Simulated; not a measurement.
Mg I, 12 electrons, occupied as [Ne] 3s2.

Method: non-relativistic Kohn-Sham, PBE, spin-polarised, spherical densities, point nucleus; computed with a radial shooting solver on a logarithmic mesh with Libxc functionals.

Energy parts (eV):
total: -5441.056
kinetic: 5431.227
electron-nucleus: -13035.288
Hartree: 2606.694
exchange-correlation: -443.689

Orbitals (lengths in bohr, moments of r in powers of bohr):
orbital  occ.  eigenvalue (eV)     <r^4>
1s          2        -1257.189  0.001384
2s          2         -79.5520    0.6644
2p          6         -46.6556    0.8954
3s          2          -4.6989     243.1
3p          0          -1.3372      1283

The highest occupied level is 3s at -4.699 eV. Virial ratio -V/T = 2.00181. Summed over all electrons, <r^2> = 28.27 bohr^2, which gives a Langevin (diamagnetic) susceptibility term of -22.4 x 10^-6 cm^3/mol.

Run time: the calculation behind this took 1.6 s (wall time) on one thread (processor not recorded).
